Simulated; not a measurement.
Values are calculated unless marked as measured or tabulated.
All-electron atom: the ruthenium ion Ru+ in [Kr] 4d7. Code: a radial shooting solver on a logarithmic mesh with Libxc functionals. Model: scalar-relativistic Kohn-Sham, r2SCAN, spin-polarised, spherical densities, finite nucleus; open shells are filled with parallel spins first (spin-orbit coupling, left out, can overturn this in heavy ions); meta-GGA in the generalised Kohn-Sham scheme; Fermi nuclear charge, rms radius 4.4809 fm.

Normalised radial functions P(r) = r R(r), r in bohr:

```
   r/bohr * 4s down, o 4p up (the largest magnitude, 1.11, reaches the edge; | marks zero, & curves that meet)
 0.003388                             o  *
 0.005095                             o   *
 0.007662                             |o   *
  0.01152                             |o    *
  0.01733                             | o   *
  0.02606                             |   o*
  0.03918                             |*    o
  0.05892                        *    |       o
  0.08932                   *         |       o
   0.1343                      *      |  o
    0.202                     o       |     *
   0.3038               o             |              *
   0.4568                          o  |  *
   0.6869        *                    |                o
    1.033  *                          |                         o
    1.553                *            |               o
    2.336                          *  |    o
    3.513                             *o
    5.283                             &
```

4s down: eigenvalue -84.390 eV, 3 radial nodes at r = 0.0422, 0.170, 0.480 bohr, <r> = 1.02 bohr, 90 % of the charge inside 1.49 bohr. 4p up: eigenvalue -56.240 eV, 2 radial nodes at r = 0.151, 0.488 bohr, <r> = 1.13 bohr, 90 % of the charge inside 1.68 bohr.

Cost: the run behind this took 0.26 s of wall time on one thread of Intel Xeon Platinum 8259CL. The host was shared with other jobs, which can slow a run.
